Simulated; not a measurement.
Reactions of C$_{2}$H$_{8}$BN, SMILES `BNCC`.

Program: an electronic-structure code. Geometries: PBE0-D4/def2-TZVP. ΔE: electronic, gas phase. CCSD(T)/CBS adds triple-zeta CCSD(T) − MP2 to the extrapolated MP2 energy (def2 sets, frozen cores). This one scheme is used for every species. Functionals use def2-TZVPP. Open shells (•) are unrestricted, without spin–orbit coupling. Elements past krypton have def2 core potentials. For Ge, Se, Sn, Te outer-core shells are correlated without core-valence functions, which leaves a few kJ/mol of doubt a bond. Scalar relativity is left out up to krypton. One conformer a species, not always the lowest. Close contacts that the SMILES don't draw, and that count in the energies: O···B 1.75 Å in `BC(C)=O`.

```
                                                          reaction  CCSD(T)/CBS(def2) (kJ/mol)
                      `BNCC` + `CC(O)[SeH]` → `B[Se]C(C)O` + `CCN`                          44
`BNCC` + `[OH][Sn]([F])([F])[F]` → `C[O][Sn]([F])([F])[F]` + `BNC`                          66
                           `BNCC` + `BC(C)=O` → `BBC(C)=O` + `CCN`                         161
                                   `BNCC` + CH₃NH₂ → `BNCCN` + CH₄                           ?
                         `BNCC` + `N[SiH2]F` → `BN[SiH2]F` + `CCN`                           ?
                             `BNCC` + `N=C=CO` → `CCN=C=CO` + `BN`                         -12
                                `BNCC` + `[OH]`• → `B[N]CC`• + H₂O                         -41
                                  `BNCC` + H₂Te → `BNC[TeH]` + CH₄                           ?
                 `BNCC` + `O[CH2][GeH3]` → `BO[CH2][GeH3]` + `CCN`                           7
                                   `BNCC` + `NBN` → `CCNBN` + `BN`                           6
```

Task: Fill in the missing values. (Estimate.)

Result: the program gave: `BNCC` + CH₃NH₂ → `BNCCN` + CH₄: -21.9 kJ/mol; `BNCC` + `N[SiH2]F` → `BN[SiH2]F` + `CCN`: +26.0 kJ/mol; `BNCC` + H₂Te → `BNC[TeH]` + CH₄: -10.6 kJ/mol.

Largest T1 diagnostic: 0.021, for `B[N]CC`•.

Wall times of runs on species here (2 to 14 atoms): PBE0-D4/def2-TZVPP single point (26 runs), 0.2 to 3.9 s each; PBE0-D4/def2-TZVP relaxation (26 runs), 0.8 s to 4 min each; PBE0-D4/def2-TZVP vibrational analysis (19 runs), 0.8 s to 3.7 min each; CCSD(T)/def2-TZVPP single point (26 runs), 0.3 s to 13 min each. They ran on 2 to 4 threads of various AMD EPYC, Arm Neoverse and Intel Xeon processors (where recorded). Some hosts were shared, so the times are rough. The program was a development build.
